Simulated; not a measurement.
`CBOC=O`, 10 atoms. Total charge 0; spin multiplicity 1. All runs use 2 threads of an Intel Xeon Platinum 8488C on a shared host. Correlated methods freeze the cores.

Q: How many basis functions does each run have, and how long does it take? RKS PBE0-D4/def2-SVP energy; direct RPA on PBE orbitals/def2-TZVPP energy; RKS B2PLYP (frozen core)/def2-TZVPP energy; RKS ωB97M-V/def2-TZVPP energy and forces; RHF-CCSD(T)/def2-SVP energy; RKS PBE0-D4/def2-TZVP relaxation (14 steps); RKS PBE0-D4/def2-TZVP frequencies; RKS PBE0-D4/def2-QZVPP energy; RKS ωB97M-V/def2-QZVPP energy; RHF-CCSD(T)/def2-TZVPP energy; RKS BLYP-D4/def2-TZVPP energy; RHF-MP2/def2-QZVPP energy. (Estimate.)

A: Computed: Other jobs shared the machine, so times are rough.

| level | job | functions | wall time | peak host memory (GiB) |
| --- | --- | --- | --- | --- |
| RKS PBE0-D4/def2-SVP | energy | 95 | 0.85 s | 0.47 |
| RKS BLYP-D4/def2-TZVPP | energy | 225 | 1.8 s | 0.25 |
| RHF-CCSD(T)/def2-SVP | energy | 95 | 4.2 s | 0.47 |
| direct RPA on PBE orbitals/def2-TZVPP | energy | 225 | 4.6 s | 0.48 |
| RKS B2PLYP (frozen core)/def2-TZVPP | energy | 225 | 4.8 s | 0.52 |
| RKS PBE0-D4/def2-QZVPP | energy | 435 | 6.5 s | 1.1 |
| RKS ωB97M-V/def2-TZVPP | energy and forces | 225 | 8.5 s | 0.64 |
| RKS ωB97M-V/def2-QZVPP | energy | 435 | 15 s | 1.4 |
| RHF-MP2/def2-QZVPP | energy | 435 | 20 s | 2.3 |
| RKS PBE0-D4/def2-TZVP | relaxation (14 steps) | 185 | 38 s | 0.4 |
| RHF-CCSD(T)/def2-TZVPP | energy | 225 | 94 s | 3.8 |
| RKS PBE0-D4/def2-TZVP | frequencies | 185 | 110 s | 0.47 |
